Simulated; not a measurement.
Reactions of CH4BNOSi, SMILES `N=C1OB1[SiH3]`.

Program: an electronic-structure code. Geometries: PBE0-D4/def2-TZVP. ΔE: electronic, gas phase. CBS: MP2 limit from def2 TZ/QZ plus the TZ coupled-cluster correction, frozen cores. This one scheme is used for every species, atoms too. Open shells (•) are unrestricted, without spin–orbit coupling. Spin–orbit coupling would lower the free atoms: a little for B, C, O, Si. Bonds to Br, Ge are less sure, by a few kJ/mol each and by 10 to 20 or more in all where they break to atoms, as the def2 sets lack core-valence functions. Scalar relativity is left out up to krypton. Each species was taken in one conformer, which may not be the lowest.

**Question.** Order these by ΔE at CCSD(T)/CBS, lowest first. (Estimate.)
A. `N=C1OB1[SiH3]` + `[F][GeH]1[CH2][O]1` → `N=C1OB1F` + `[SiH3][GeH]1[CH2][O]1`
B. `N=C1OB1[SiH3]` → B• + C• + 4 H• + N• + O• + Si•
C. `N=C1OB1[SiH3]` + HBr → `N=C1OB1Br` + SiH₄
D. `N=C1OB1[SiH3]` → `OB1C=N[SiH2]1`

**Answer.** D (-30.3 kcal/mol), A (-25.5 kcal/mol), C (-18.6 kcal/mol), B (+803.2 kcal/mol).

Largest T1 diagnostic: 0.017, for `N=C1OB1[SiH3]`.

Wall times of runs on species here (2 to 10 atoms): PBE0-D4/def2-TZVP relaxation (8 runs), 2 to 71 s each on 2 to 4 threads; PBE0-D4/def2-TZVP vibrational analysis (7 runs), 3.5 s to 3.4 min each on 2 threads. They ran on various AMD EPYC, Arm Neoverse and Intel Xeon processors (where recorded). Some hosts were shared with other jobs. The program was a development build.
